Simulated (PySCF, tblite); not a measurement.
Isomers of C6H11FO, one GFN2-xTB conformer each. Single-point energies are computed at PBE0/pcSseg-1 (PySCF, gas phase, no added dispersion term), electronic only.

| SMILES | GFN2-xTB relative energy (kJ/mol) |
| --- | --- |
| CCC(=O)C[C@H](C)F | 34.5 |
| C/C=C(/F)COCC | 105.1 |
| FCC[C@@H]1CCOC1 | 11.2 |
| CC/C(=C\F)CCO | 99.0 |
| C[C@@H]1CC[C@@H](CF)O1 | 0.3 |
| C/C(=C/F)CCCO | 103.2 |
| CO[C@H]1C[C@@](C)(F)C1 | 53.0 |
| CC(C)CCC(=O)F | 0.0 |

Conformers: `[CH3:1][CH2:2][C:3](=[O:4])[CH2:5][C@H:6]([CH3:7])[F:8]` with C1–C2–C3–O4 -1°, C2–C3–C5–C6 -95°, C3–C5–C6–C7 -173°; `[CH3:1]/[CH:2]=[C:3](/[F:4])[CH2:5][O:6][CH2:7][CH3:8]` with C2–C3–C5–O6 48°, C3–C5–O6–C7 68°, C5–O6–C7–C8 -179°; `[F:1][CH2:2][CH2:3][C@@H:4]1[CH2:5][CH2:6][O:7][CH2:8]1` with F1–C2–C3–C4 65°, C2–C3–C4–C5 -171°, C3–C4–C5–C6 -136°, C4–C5–C6–O7 33°, C5–C6–O7–C8 -41°, C6–O7–C8–C4 32°; `[CH3:1][CH2:2]/[C:3](=[CH:4]\[F:5])[CH2:6][CH2:7][OH:8]` with C1–C2–C3–C4 99°, C2–C3–C6–C7 -87°, C3–C6–C7–O8 -67°, C6–C7–O8–H 57°; `[CH3:1][C@@H:2]1[CH2:3][CH2:4][C@@H:5]([CH2:6][F:7])[O:8]1` with C4–C5–C6–F7 48°, C1–C2–C3–C4 -156°, C2–C3–C4–C5 26°, C3–C4–C5–C6 -130°, C4–C5–O8–C2 -17°; `[CH3:1]/[C:2](=[CH:3]/[F:4])[CH2:5][CH2:6][CH2:7][OH:8]` with C1–C2–C5–C6 72°, C2–C5–C6–C7 62°, C5–C6–C7–O8 178°, C6–C7–O8–H -178°; `[CH3:1][O:2][C@H:3]1[CH2:4][C@@:5]([CH3:6])([F:7])[CH2:8]1` with C1–O2–C3–C4 -179°, O2–C3–C4–C5 133°, C3–C4–C5–C6 106°, C4–C5–C8–C3 13°, O2–C3–C8–C5 -129°; `[CH3:1][CH:2]([CH3:3])[CH2:4][CH2:5][C:6](=[O:7])[F:8]` with C1–C2–C4–C5 173°, C2–C4–C5–C6 -173°, C4–C5–C6–O7 1°.

Question: What does PBE0/pcSseg-1 give for the same structures?

Answer: 
```json
{"SMILES": "CC(C)CCC(=O)F", "PBE0/pcSseg-1 E (Eh)": "-409.84778", "PBE0/pcSseg-1 (kJ/mol)": "0.0", "GFN2-xTB (kJ/mol)": "0.0", "point group": "C1"}
{"SMILES": "CCC(=O)C[C@H](C)F", "PBE0/pcSseg-1 E (Eh)": "-409.82918", "PBE0/pcSseg-1 (kJ/mol)": "48.9", "GFN2-xTB (kJ/mol)": "34.5", "point group": "C1"}
{"SMILES": "C[C@@H]1CC[C@@H](CF)O1", "PBE0/pcSseg-1 E (Eh)": "-409.81769", "PBE0/pcSseg-1 (kJ/mol)": "79.0", "GFN2-xTB (kJ/mol)": "0.3", "point group": "C1"}
{"SMILES": "FCC[C@@H]1CCOC1", "PBE0/pcSseg-1 E (Eh)": "-409.80654", "PBE0/pcSseg-1 (kJ/mol)": "108.3", "GFN2-xTB (kJ/mol)": "11.2", "point group": "C1"}
{"SMILES": "CC/C(=C\\F)CCO", "PBE0/pcSseg-1 E (Eh)": "-409.79312", "PBE0/pcSseg-1 (kJ/mol)": "143.5", "GFN2-xTB (kJ/mol)": "99.0", "point group": "C1"}
{"SMILES": "C/C(=C/F)CCCO", "PBE0/pcSseg-1 E (Eh)": "-409.79143", "PBE0/pcSseg-1 (kJ/mol)": "148.0", "GFN2-xTB (kJ/mol)": "103.2", "point group": "C1"}
{"SMILES": "CO[C@H]1C[C@@](C)(F)C1", "PBE0/pcSseg-1 E (Eh)": "-409.78952", "PBE0/pcSseg-1 (kJ/mol)": "153.0", "GFN2-xTB (kJ/mol)": "53.0", "point group": "C1"}
{"SMILES": "C/C=C(/F)COCC", "PBE0/pcSseg-1 E (Eh)": "-409.78343", "PBE0/pcSseg-1 (kJ/mol)": "169.0", "GFN2-xTB (kJ/mol)": "105.1", "point group": "C1"}
```

Both levels put the same isomer lowest; measured from each level's own lowest isomer, the values differ by up to 100.0 kJ/mol (CO[C@H]1C[C@@](C)(F)C1: 53.0 against 153.0). As drawn, the lowest has a C=O bond, which the highest lacks; the highest has a C=C bond outside aromatic rings, which the lowest lacks. Neighbours about 10 kJ/mol apart or less (CC/C(=C\F)CCO and C/C(=C/F)CCCO; C/C(=C/F)CCCO and CO[C@H]1C[C@@](C)(F)C1) can change places with a better method, another conformer or zero-point energy.

Question: Which frontier levels, dipoles and rotational constants go with these structures?

Answer: 
| SMILES | HOMO (eV, PBE0/pcSseg-1) | LUMO (eV) | dipole (D) | A, B, C (MHz) |
| --- | --- | --- | --- | --- |
| CC(C)CCC(=O)F | -8.98 | -0.31 | 3.25 | 4553, 869.4, 770.3 |
| CCC(=O)C[C@H](C)F | -7.25 | -0.42 | 2.42 | 3966, 1108, 973.9 |
| C[C@@H]1CC[C@@H](CF)O1 | -7.23 | 1.43 | 1.62 | 3519, 1449, 1302 |
| FCC[C@@H]1CCOC1 | -7.30 | 1.39 | 1.03 | 4793, 1074, 995.5 |
| CC/C(=C\F)CCO | -7.15 | 0.28 | 1.80 | 2458, 1399, 1001 |
| C/C(=C/F)CCCO | -6.95 | 0.61 | 1.31 | 2604, 1207, 989.7 |
| CO[C@H]1C[C@@](C)(F)C1 | -7.36 | 1.28 | 2.61 | 4583, 1138, 1113 |
| C/C=C(/F)COCC | -7.03 | 0.37 | 0.97 | 2692, 1305, 1046 |

Question: What happens when harmonic zero-point energies from GFN2-xTB frequencies are added?

Answer: 
```csv
SMILES,ZPE (kJ/mol),electronic (kJ/mol),with ZPE (kJ/mol)
CC(C)CCC(=O)F,419.7,0.0,0.0
CCC(=O)C[C@H](C)F,417.2,48.9,46.4
C[C@@H]1CC[C@@H](CF)O1,424.7,79.0,84.0
FCC[C@@H]1CCOC1,426.5,108.3,115.1
CC/C(=C\F)CCO,418.0,143.5,141.9
C/C(=C/F)CCCO,416.9,148.0,145.1
CO[C@H]1C[C@@](C)(F)C1,418.9,153.0,152.2
C/C=C(/F)COCC,414.7,169.0,164.0
```

The zero-point energies span 11.8 kJ/mol. The order is unchanged.

Wall time of the runs with 19 atoms in the input: PBE0/pcSseg-1 NMR shielding in PySCF (8 runs), 27 to 96 s each. They ran on one thread of various Arm Neoverse and Intel Xeon processors. The hosts were shared, so the times are rough.
